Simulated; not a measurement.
Harmonic frequencies (cm⁻¹) at PBE0-D4/def2-TZVP from the program: 53, 54, 122, 145, 180, 191, 237, 263, 300, 328, 363, 405, 410, 608, 1100, 1121, 1145, 1186, 1438, 1473, 1477, 3014, 3086, 3140.

Each molecule was computed in one conformer, which needn't be the lowest.

(1) Which molecule is it?
A. `[CH3][Mo](=[NH])(=[NH])[F]`
B. `C[O][Mo](=[O])([Cl])([Cl])[Cl]`
C. `C[O][Mo](=[O])([OH])([Cl])[Cl]`
D. `C[O][Mo]([OH])([F])(=[S])[Cl]`

Answers

(1) B.

Wall-clock times of runs on species here: PBE0-D4/def2-TZVP vibrational analysis (4 runs), 75 s to 2.3 min each. They ran on 2 to 4 threads of AMD EPYC 7R13 or Arm Neoverse V1, plus one NVIDIA H100 GPU for 3 of the runs. Shared hosts and GPUs; development build.
